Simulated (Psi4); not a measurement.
Intended: GaI3 (SMILES [I][Ga]([I])[I]), singlet, geometry from GFN2-xTB (such geometries of metal compounds can be far from the true shape) (core potentials on I), B3LYP/def2-SVP (Psi4).

Here is a job for Psi4.
```
memory 2 MB

molecule {
0 1
Ga    0.00000000    0.00000000   -0.00000000
I    -2.05971396   -1.43007518   -0.04666271
I     0.01567297    2.21489414   -1.17631302
I     2.04404099   -0.78481896    1.22297573
}

set {
  basis def2-svp
}

energy('b3lyp')
print_variables()
```

It wrote (shortened):

```
Traceback (most recent call last):
  File "psi4", line 357, in <module>
  File "site-packages/psi4/driver/inputparser.py", line 702, in process_input
  File "__init__.py", line 208, in sub
  File "site-packages/psi4/driver/inputparser.py", line 258, in process_memory_command
  File "site-packages/psi4/driver/p4util/util.py", line 215, in set_memory
psi4.driver.p4util.exceptions.ValidationError: set_memory(): Requested 1.91 MiB (2.0 MB); minimum 250 MiB (263 MB). Please, sir, I want some more.
```

Q: What went wrong, and how is it mended?

A: The memory is far too small. The program stops before any SCF cycle: `psi4.driver.p4util.exceptions.ValidationError: set_memory(): Requested 1.91 MiB (2.0 MB); minimum 250 MiB (263 MB). Please, sir, I want some more.`. Mend: memory 2 GB.
```diff
-memory 2 MB
+memory 2 GB
```
The mended run converges to -2818.20139 Eh.
